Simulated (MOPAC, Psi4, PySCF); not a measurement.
Approach curve of the dimer F2 ··· H6Si2 (SMILES FF and [SiH3][SiH3]). Monomers: optimised at B3LYP-D3(BJ) (def2-TZVP), held rigid. Orientation: a random orientation, not optimised. R is the distance of the centres of mass, along which the second monomer moves.

Geometry at R = 3.60 Å (first 2 atoms: monomer A):
```
10

F      0.6982     0.0000     0.0000
F     -0.6982     0.0000     0.0000
Si     0.9640    -3.3747     1.1285
Si     1.8279    -1.9750     2.7990
H     -0.2958    -4.0081     1.5887
H      1.9383    -4.4430     0.7977
H      0.6807    -2.5945    -0.1007
H      2.1111    -2.7552     4.0283
H      0.8535    -0.9067     3.1297
H      3.0877    -1.3416     2.3390
```

RKS-B3LYP/6-31G* = restricted B3LYP/6-31G*, spherical d, no counterpoise correction in PySCF; RKS-B3LYP/3-21G = restricted B3LYP/3-21G, no counterpoise correction in PySCF 2.14.0; PM3, restricted, heats of formation (MOPAC); SAPT0/jun-cc-pVDZ, frozen core (Psi4).

Interaction energies in kcal/mol; the last columns give the difference from SAPT0:

| R / Å | RKS-B3LYP/6-31G* | RKS-B3LYP/3-21G | PM3 | SAPT0/jun-cc-pVDZ | RKS-B3LYP/6-31G* − SAPT0/jun-cc-pVDZ | RKS-B3LYP/3-21G − SAPT0/jun-cc-pVDZ | PM3 − SAPT0/jun-cc-pVDZ |
|---|---|---|---|---|---|---|---|
| 3.03 | 1.94 | -3.77 | 8.61 | 4.48 | -2.54 | -8.26 | 4.13 |
| 3.16 | 0.63 | -4.46 | 6.53 | 2.96 | -2.33 | -7.41 | 3.57 |
| 3.40 | -0.73 | -4.40 | 3.77 | 1.26 | -1.99 | -5.66 | 2.51 |
| 3.60 | -1.17 | -3.64 | 2.36 | 0.53 | -1.70 | -4.17 | 1.82 |
| 3.77 | -1.24 | -2.83 | 1.61 | 0.20 | -1.43 | -3.02 | 1.42 |
| 4.04 | -1.03 | -1.64 | 0.94 | -0.05 | -0.98 | -1.59 | 0.99 |
| 4.28 | -0.73 | -0.89 | 0.61 | -0.12 | -0.62 | -0.77 | 0.73 |
| 4.63 | -0.36 | -0.30 | 0.33 | -0.12 | -0.24 | -0.17 | 0.45 |
| 5.12 | -0.09 | -0.04 | 0.14 | -0.09 | -0.01 | 0.04 | 0.23 |
| 5.83 | -0.01 | 0.00 | 0.05 | -0.04 | 0.04 | 0.04 | 0.10 |
| 6.77 | 0.00 | 0.00 | 0.02 | -0.02 | 0.02 | 0.02 | 0.04 |
| 8.11 | 0.00 | 0.00 | 0.01 | -0.01 | 0.01 | 0.01 | 0.02 |

RKS-B3LYP/6-31G* is furthest from SAPT0/jun-cc-pVDZ at 3.03 (-2.54 kcal/mol, below); its mean absolute difference over the points is 0.99 kcal/mol.

RKS-B3LYP/3-21G is furthest from SAPT0/jun-cc-pVDZ at 3.03 (-8.26 kcal/mol, below); its mean absolute difference over the points is 2.60 kcal/mol.

PM3 is furthest from SAPT0/jun-cc-pVDZ at 3.03 (4.13 kcal/mol, above); its mean absolute difference over the points is 1.33 kcal/mol.
